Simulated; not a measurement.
The numbers below are computed, except where a source is named.
Ionisation of the mendelevium ion Md2+, [Rn] 5f13, to [Rn] 5f12 as the strength of local exchange is varied. Level of theory: Dirac Kohn-Sham, Slater X-alpha exchange (alpha = 2/3 is LDA exchange), no correlation, spin-unpolarised, spherical densities, point nucleus; open shells fill j = l - 1/2 first (a radial shooting solver on a logarithmic mesh with Libxc functionals).

| alpha | E(Md2+) (hartree) | exchange (hartree) | IE (eV) | -e of the level emptied (eV) | <r> of it (bohr) |
|---|---|---|---|---|---|
| 0.558 | -35740.4224 | -453.9922 | 22.592 | 15.485 (5f7/2) | 1.137 |
| 0.568 | -35748.5594 | -462.2415 | 22.822 | 15.688 (5f7/2) | 1.134 |
| 0.667 | -35829.2238 | -544.1233 | 25.172 | 17.780 (5f7/2) | 1.109 |
| 0.72 | -35872.4879 | -588.1180 | 26.482 | 18.958 (5f7/2) | 1.096 |
| 0.739 | -35888.0113 | -603.9167 | 26.960 | 19.390 (5f7/2) | 1.092 |
| 0.74 | -35888.8285 | -604.7486 | 26.986 | 19.413 (5f7/2) | 1.092 |
| 0.963 | -36071.5633 | -791.2453 | 32.923 | 24.845 (5f7/2) | 1.046 |
| 1.009 | -36109.3799 | -829.9585 | 34.220 | 26.044 (5f7/2) | 1.038 |

NIST Atomic Spectra Database: 24.3 +/- 0.4 eV (semi-empirical). The Delta-SCF value meets it near alpha = 0.63. Spin polarisation and multiplet splitting are left out, so open shells lie too high by an amount that depends on their filling.

Beside tabulated values, note that spin-unpolarised runs miss the spin-polarisation part of the exchange energy of open shells.

Time and hardware: 16 timed runs behind this took 0.17 to 0.2 s of wall time each (median 0.18 s), on one thread (processor not recorded).
